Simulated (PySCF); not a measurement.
Two-component Hartree-Fock for Ac⁸⁴⁺ (actinium, charge +84)

Start: [He] 2s2 2p1; 2p3/2 filled at m_j = +3/2. Calculated with PySCF 2.14 in an uncontracted even-tempered set (16 s from 82 bohr⁻², ratio 2.4; 13 p from 110 bohr⁻², ratio 2.4; 5 d from 340 bohr⁻², ratio 2.6; 4 f from 510 bohr⁻², ratio 2.6): generalised Hartree-Fock with the X2C-1e Hamiltonian and a Gaussian nucleus; one run each with spin-orbit coupling (SO) screened by Boettger's factors, then bare. This is a chosen level, not necessarily the ground level.

```csv
spinor shell,electrons,"ε, screened SO (eV)","ε, bare SO (eV)",weight of nominal j (bare SO),"rms radius, bare SO (bohr)"
1s1/2,2,-118516.3,-118516.8,1.000,0.0160
2s1/2,2,-29513.4,-29513.6,1.000,0.0627
2p3/2,1,-25699.4,-25680.1,1.000,0.0605
```

```json
{"quantity": "E (hartree)", "screened SO": "-12074.33161", "bare SO": "-12073.62238"}
{"quantity": "M_J", "screened SO": "3/2", "bare SO": "3/2"}
{"quantity": "⟨J²⟩", "screened SO": "3.750", "bare SO": "3.750"}
{"quantity": "⟨L²⟩", "screened SO": "2.000", "bare SO": "2.000"}
{"quantity": "⟨S²⟩", "screened SO": "0.750", "bare SO": "0.750"}
```

Each row is a mean over spinors that exchange with the open shell spreads, by up to 83.608 eV (2s1/2).

Breit and QED terms are absent; they matter most for the inner s and p1/2 levels.

Densities and radii are taken from the X2C orbitals without a picture-change correction, which distorts them close to the nucleus.
